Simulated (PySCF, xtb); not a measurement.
Al(F)2(Cl)(SH2) (AlClF2H2S), SMILES S.[F][Al]([F])[Cl] (of its parts, which are bonded in the computed structure), neutral, multiplicity 1.

GFN2-xTB in xtb at its own geometry gives an orbital gap of 5.39 eV and a dipole moment of 3.44 D.

Coordinates come from a PBE0-D3(BJ)/def2-SVP optimisation. The structure was generated by enumeration; whether it is a known compound was not checked.

What does PySCF with B3LYP/def2-TZVP give? (The exact figures need the calculation; the answer reports its results.)

gap 7.43 eV (levels -8.86 and -1.44 eV), dipole 4.72 D.
